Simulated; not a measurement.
`C[Si](C)(C)C#Cc1cc2sc(-c3cc4sc(-c5cc6sc(C#C[Si](C)(C)C)cc6s5)cc4s3)cc2s1`. The state is a singlet with charge 0. Geometry PBE-D4/def2-SVP.

Cartesian coordinates in Å:
```
C 8.252 10.752 -1.085
Si 8.027 9.722 -2.655
C 9.683 8.998 -3.210
C 7.259 10.764 -4.032
C 6.871 8.328 -2.282
C 6.088 7.400 -2.039
C 5.207 6.342 -1.754
C 3.955 6.079 -2.319
C 3.371 4.916 -1.767
S 1.877 4.057 -2.014
C 2.318 2.848 -0.800
C 1.426 1.758 -0.497
C 1.604 0.742 0.447
C 0.513 -0.156 0.461
S 0.109 -1.588 1.364
C -1.424 -1.760 0.495
C -2.316 -2.850 0.798
C -3.566 -3.116 0.230
C -4.155 -4.279 0.779
S -5.647 -5.136 0.527
C -5.206 -6.343 1.753
C -6.087 -7.400 2.039
C -6.871 -8.328 2.283
Si -8.029 -9.720 2.657
C -8.692 -10.399 1.022
C -9.446 -9.059 3.721
C -7.062 -11.049 3.590
C -3.956 -6.078 2.321
C -3.371 -4.916 1.768
S -1.877 -4.055 2.016
C -1.602 -0.745 -0.450
C -0.511 0.153 -0.463
S -0.107 1.585 -1.367
C 3.569 3.111 -0.235
C 4.158 4.276 -0.782
S 5.651 5.131 -0.532
H 7.284 11.169 -0.742
H 8.947 11.598 -1.271
H 8.671 10.137 -0.263
H 10.124 8.361 -2.417
H 9.559 8.375 -4.119
H 10.404 9.809 -3.441
H 7.107 10.161 -4.949
H 7.920 11.619 -4.286
H 6.275 11.170 -3.721
H 3.513 6.719 -3.092
H 2.488 0.671 1.092
H -4.019 -2.485 -0.545
H -7.867 -10.774 0.384
H -9.396 -11.237 1.207
H -9.233 -9.614 0.456
H -9.064 -8.638 4.673
H -10.000 -8.259 3.191
H -10.161 -9.872 3.964
H -6.650 -10.649 4.538
H -6.215 -11.426 2.981
H -7.720 -11.908 3.835
H -3.516 -6.715 3.097
H -2.487 -0.673 -1.094
H 4.025 2.478 0.536
```

B3LYP takes the VWN-RPA correlation. Single mean-field runs in 6-31G, def2-SVP, def2-mTZVP are fitted with def2-universal-jkfit. The restricted singlet is unstable towards broken spin symmetry in Hartree–Fock (as tested in another run); at HF/STO-3G this wasn't settled.

**Question.** Estimate the orbital energies around the gap (eV) with HF/STO-3G, r2SCAN-D4/def2-SVP, r2SCAN-D4/def2-mTZVP, B3LYP-D4/6-31G, PBE0-D4/def2-SVP.

**Answer.** 
```
orbital  HF/STO-3G  r2SCAN-D4/def2-SVP  r2SCAN-D4/def2-mTZVP  B3LYP-D4/6-31G  PBE0-D4/def2-SVP
HOMO−13      -9.58               -7.86                 -7.88           -8.57             -8.87
HOMO−12      -8.89               -7.75                 -7.73           -8.29             -8.65
HOMO−11      -8.75               -7.64                 -7.63           -8.20             -8.56
HOMO−10      -8.66               -7.58                 -7.58           -8.16             -8.52
 HOMO−9      -8.52               -7.52                 -7.52           -8.07             -8.46
 HOMO−8      -7.94               -7.01                 -7.00           -7.45             -7.89
 HOMO−7      -7.94               -6.83                 -6.84           -7.36             -7.76
 HOMO−6      -7.84               -6.83                 -6.84           -7.36             -7.76
 HOMO−5      -6.56               -6.36                 -6.35           -6.79             -7.15
 HOMO−4      -6.44               -6.18                 -6.18           -6.60             -6.96
 HOMO−3      -6.42               -6.11                 -6.11           -6.59             -6.89
 HOMO−2      -6.41               -6.01                 -6.00           -6.50             -6.79
 HOMO−1      -5.10               -5.50                 -5.47           -5.77             -6.17
   HOMO      -3.93               -4.79                 -4.76           -4.99             -5.37
   LUMO       3.84               -3.04                 -3.05           -2.39             -2.52
 LUMO+1       5.07               -2.35                 -2.36           -1.61             -1.74
 LUMO+2       6.51               -1.60                 -1.63           -0.76             -0.89
 LUMO+3       7.68               -1.19                 -1.37           -0.22             -0.36
 LUMO+4       9.15               -1.14                 -1.22           -0.12             -0.32
 LUMO+5       9.15               -1.03                 -1.20           -0.07             -0.20
```

Run times: 5 timed runs behind this (inputs of 60 atoms) took 4.1 to 14 s of wall time each (median 7.5 s), on one NVIDIA H100 GPU, with 2 threads of AMD EPYC 7R13. Of these: B3LYP-D4/6-31G single point, 4.6 s; r2SCAN-D4/def2-mTZVP single point, 7.5 s; r2SCAN-D4/def2-SVP single point, 12 s; PBE0-D4/def2-SVP single point, 14 s. Launch command: `dft run in.yaml --threads 2 --pin off --events-out ev --progress --plain --max-ram 32768MiB --backend cuda --devices 0, --max-vram 18GiB`. Each time covers all that its run computed. The hosts and some GPUs were shared with other jobs. The program was a development build.
